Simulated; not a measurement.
Consider the ligand exchange at a B–O bond: `CCOB(Cl)Cl` + H₂S → `SB(Cl)Cl` + ethanol.

Program: an electronic-structure code. Geometries: PBE0-D4/def2-TZVP. ΔE: electronic, gas phase. CCSD(T)/CBS is the MP2 limit (def2-TZVPP, def2-QZVPP) plus CCSD(T) − MP2 in def2-TZVPP, frozen cores. This one scheme is used for every species. Functionals use def2-TZVPP. One conformer a species, not always the lowest.

`CCOB(Cl)Cl`:

Cartesian coordinates in Å:
```
C 0.756 -0.582 1.110
C 0.051 -0.820 -0.202
O -1.048 0.078 -0.353
B -0.985 1.271 -0.939
Cl 0.493 1.910 -1.660
Cl -2.439 2.248 -0.996
H 1.551 -1.319 1.242
H 0.059 -0.673 1.945
H 1.205 0.413 1.137
H -0.380 -1.821 -0.240
H 0.737 -0.705 -1.044
```

H₂S:

Cartesian coordinates in Å:
```
S 0.107 0.539 -0.287
H 0.173 0.137 0.991
H -0.279 -0.676 -0.705
```

`SB(Cl)Cl`:

```xyz
5

S    -1.248   -0.290    0.601
B     0.252   -0.158   -0.360
Cl    0.446   -1.250   -1.709
Cl    1.504    1.007   -0.002
H    -0.954    0.691    1.470
```

`CCO`:

Cartesian coordinates in Å:
```
C 0.340 -0.181 0.828
C -0.077 0.479 -0.468
O -0.339 -0.451 -1.499
H 0.582 0.569 1.586
H 1.217 -0.813 0.673
H -0.465 -0.806 1.228
H 0.729 1.113 -0.846
H -0.947 1.130 -0.299
H -1.038 -1.039 -1.202
```

```
        level  ΔE (kJ/mol)
      r2SCAN0         68.2
CCSD/def2-SVP         83.6
```

Task: What does CCSD(T)/CBS give? (Best estimate.)

Result: Computed: +70.6 kJ/mol. The listed levels differ from it by -2.4, 13.0 kJ/mol.

Largest T1 diagnostic among the species: 0.012.

In def2-TZVPP, CCSD(T) changes the Hartree–Fock value by −9.9 kJ/mol (the triples alone add −2.1 kJ/mol) and MP2 changes it by −14.1 kJ/mol. At CCSD(T), def2-SVP lies +12.0 kJ/mol from the extrapolated value and def2-TZVPP +2.6 kJ/mol.

CCSD(T)/CBS has its own doubt, a few kJ/mol and more with outer-core shells, so smaller differences from it don't rank the levels.

Wall-clock times of runs on species here (3 to 11 atoms): CCSD(T)/def2-SVP single point (4 runs), 0.15 to 24 s each on 2 to 4 threads; CCSD(T)/def2-QZVPP single point, 8 s on 2 threads; MP2/def2-QZVPP single point (3 runs), 6 to 66 s each on 2 to 4 threads, plus one NVIDIA H100 GPU for one of the runs; PBE0-D4/def2-TZVP vibrational analysis (3 runs), 2.9 to 63 s each on 2 to 4 threads. The processor was Arm Neoverse V1 (where recorded). Some hosts and some GPUs were shared, and the program was a development build.
